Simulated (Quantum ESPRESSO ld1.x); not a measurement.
Pr2+, configuration [Xe] 4f3.

All-electron calculation, scalar-relativistic Kohn-Sham, BLYP, spin-unpolarised, spherical densities, point nucleus. Program: ld1.x of Quantum ESPRESSO 7.5.

Energy parts (hartree):
total: -9237.488
kinetic: 9811.871
electron-nucleus: -22384.502
Hartree: 3551.378
exchange-correlation: -216.234

Orbitals (lengths in bohr, moments of r in powers of bohr; <r^-3> diverges for s and p1/2; r(max) is where P^2 peaks):
orbital  occ.  eigenvalue (hartree)  r(max)   <1/r>  <r^-3>      <r^2>
1s          2              -1537.43   0.015   64.70       -  0.0007894
2s          2              -247.721   0.087   14.93       -    0.01253
2p          6              -221.708   0.070   14.11    8486    0.01000
3s          2              -53.7919   0.249   5.431       -    0.08476
3p          6              -45.5549   0.243   5.137    1713    0.08478
3d         10              -33.9905   0.201   4.875   234.4    0.07216
4s          2              -11.0529   0.577   2.267       -     0.4373
4p          6              -8.36252   0.606   2.089   370.1     0.4947
4d         10              -4.51707   0.635   1.820   41.49     0.6146
5s          2              -1.89652    1.35  0.8787       -      2.544
5p          6              -1.24772    1.53  0.7433   50.67      3.489
4f          3              -0.50364   0.694   1.194   4.317      1.808

The highest occupied level is 4f at -13.705 eV. For comparison, the ionisation energy in NIST's Atomic Spectra Database is 21.624 eV (measured). In exact Kohn-Sham theory the highest level is minus the ionisation energy, but local and semilocal functionals leave it too shallow, through self-interaction and a potential that decays too fast; potentials with the right tail come closer. Summed over all electrons, <r^2> = 42.92 bohr^2, which gives a Langevin (diamagnetic) susceptibility term of -34 x 10^-6 cm^3/mol.

Beside tabulated values, note that spin-unpolarised runs miss the spin-polarisation part of the exchange energy of open shells.

Cost: the run behind this needed 1.2 s of wall time on one thread (processor not recorded).
